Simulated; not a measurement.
Reactions of `C[CH](C)[Al]([F])[F]`.

Computed with an electronic-structure code on PBE0-D4/def2-TZVP structures; ΔE is electronic, products minus reactants. CCSD(T)/CBS adds triple-zeta CCSD(T) − MP2 to the extrapolated MP2 energy (def2 sets, frozen cores). This one scheme is used for every species. Triplets are unrestricted, without spin–orbit coupling. Elements past krypton have def2 core potentials. For Br, Sn outer-core shells are correlated without core-valence functions, which leaves a few kJ/mol of doubt a bond. Scalar relativity is left out up to krypton. Each species was taken in one conformer, which may not be the lowest.

Task: Order these by ΔE at CCSD(T)/CBS, lowest first. (Best estimate.)
A. `C[CH](C)[Al]([F])[F]` → `[F][AlH][F]` + `C=CC`
B. `C[CH](C)[Al]([F])[F]` + `[OH][SnH]([OH])[Br]` → `C[O][SnH]([OH])[Br]` + `C[CH2][Al]([F])[F]`
C. `C[CH](C)[Al]([F])[F]` + `OB[SiH3]` → `[F][Al]([F])[SiH3]` + `CC(C)BO`
D. `C[CH](C)[Al]([F])[F]` → `C[CH2][Al]([F])[F]` + `[CH2]` (triplet)
E. `C[CH](C)[Al]([F])[F]` + H₂ → `C[CH2][Al]([F])[F]` + CH₄

Result: E (-0.80 eV), C (-0.49 eV), B (+0.51 eV), A (+1.22 eV), D (+4.42 eV).

Largest T1 diagnostic: 0.014, for `OB[SiH3]`.

Wall-clock times of runs on species here: PBE0-D4/def2-TZVP vibrational analysis (11 runs), 0.15 s to 4.3 min each. They ran on 2 to 4 threads of various AMD EPYC and Arm Neoverse processors (where recorded), plus one NVIDIA H100 GPU for one of the runs. Some shared hosts and GPUs; development build.
